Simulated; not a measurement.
Ni, 28 electrons, occupied as [Ar] 3d8 4s2.

All-electron calculation, Dirac Kohn-Sham, LDA (Slater exchange, VWN5 correlation), spin-unpolarised, spherical densities, finite nucleus; open shells are shared between the two j in proportion to 2j + 1; Fermi nuclear charge, rms radius 3.7757 fm. Program: a radial shooting solver on a logarithmic mesh with Libxc functionals.

Energy parts (eV):
total: -41309.798
kinetic: 41959.121
electron-nucleus: -99318.877
Hartree: 17703.383
exchange-correlation: -1653.425

Orbitals (lengths in bohr, moments of r in powers of bohr):
orbital,occ.,eigenvalue (eV),<r^4>,<1/r>
1s1/2,2,-8193.058,0.00004005,28.05
2s1/2,2,-979.5087,0.008792,6.085
2p1/2,2,-855.5522,0.006371,6.045
2p3/2,4,-838.1104,0.006699,5.919
3s1/2,2,-110.4762,0.6606,1.923
3p1/2,2,-72.7380,0.8858,1.794
3p3/2,4,-70.5169,0.9351,1.764
3d3/2,3.2,-9.2887,5.792,1.367
3d5/2,4.8,-9.0481,6.024,1.358
4s1/2,2,-5.8586,144.9,0.4698
4p1/2,0,-1.3747,916.2,0.3136
4p3/2,0,-1.3175,977.4,0.3084
5s1/2,0,-0.0214,1049000,0.07989

The highest occupied level is 4s1/2 at -5.859 eV. The density falls to 0.001 e/bohr^3 at r = 4.30 bohr. Summed over all electrons, <r^2> = 35.29 bohr^2, which gives a Langevin (diamagnetic) susceptibility term of -28 x 10^-6 cm^3/mol. For comparison, the ionisation energy in NIST's Atomic Spectra Database is 7.640 eV (measured). In exact Kohn-Sham theory the highest level is minus the ionisation energy, but local and semilocal functionals leave it too shallow, through self-interaction and a potential that decays too fast; potentials with the right tail come closer. The electron density at the nucleus is 1.951e+04 e/bohr^3.

Beside tabulated values, note that spin-unpolarised runs miss the spin-polarisation part of the exchange energy of open shells.

Time and hardware: the run behind this needed 0.13 s on one thread (processor not recorded).
